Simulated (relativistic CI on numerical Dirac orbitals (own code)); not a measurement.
Computed by Dirac-Coulomb-Breit CI, separate exchange-only KLI orbitals for each configuration, model QED, unscaled Slater integrals (own radial code, finite nucleus).

Configurations in the expansion (outside the closed core [Ar] 3d10): 4s²4p², 4s²4p4d, 4s4p³, 4s²4d², 4s²4p4f, 4p⁴, 4s4p²4d, 4s²4f², 4s4p²4f, 4p²4d², 4s²4d4f, 4s4p4d², 4p³4d, 4p²4f², 4s4p4d4f, 4p³4f, 4s4p4f², 4s²4d5s, 4s²4p5s, 4p²4d4f, 4s²4f5s, 4s²4p5p, 4s4p4d5s, 4p³5s, 4s²4p5d, 4s4p²5s, 4s4p4f5s, 4s²4p5f, 4s²4p5g, 4p²4d5s, 4s²5s², 4s4p²5p, 4p²4f5s, 4s4p²5d, 4s²4p6s, 4s4p²5f. Levels of other configurations are missing.

At this charge energies of transitions that change n are usually good to better than 1 %, and those within a shell (Δn = 0) to a few per cent.

Outline of the computed level scheme of Mt LXXVIII. Lowest level of each configuration: 4s²4p² ³P0 at 0.00 eV; 4s4p³ ³P°2 at 1006.86 eV; 4s²4p4d ³F°2 at 1087.75 eV; 4s4p²4d ³D1 at 1292.29 eV; 4s²4p4f ³G3 at 1552.61 eV; 4s4p²4f ³F°2 at 1757.96 eV; 4p⁴ ³P2 at 2044.40 eV.

Some strong electric-dipole decays among the lowest 45 levels: 4s²4p4d ³D°1 → 4s²4p² ³P0 (4.6e+13 s⁻¹); 4s²4p4d ³P°0 → 4s²4p² ³P1 (3.3e+13 s⁻¹); 4s²4p4d ³P°1 → 4s²4p² ³P1 (3.1e+13 s⁻¹); 4s²4p4d ³F°3 → 4s²4p² ¹D2 (2.6e+13 s⁻¹); 4s²4p4d ³D°2 → 4s²4p² ¹D2 (2.5e+13 s⁻¹); 4s4p³ ¹D°2 → 4s²4p² ¹D2 (2.4e+13 s⁻¹); 4s4p³ ³S°1 → 4s²4p² ¹D2 (2.2e+13 s⁻¹); 4p⁴ ¹S0 → 4s4p³ ¹P°1 (1.8e+13 s⁻¹).

LS names give the leading component of a level, which can be under half, so a name can repeat, a term be missing and a line seem to break the LS rules.

Time and hardware: the run behind this took 3.4 s of wall time on one thread (processor not recorded).
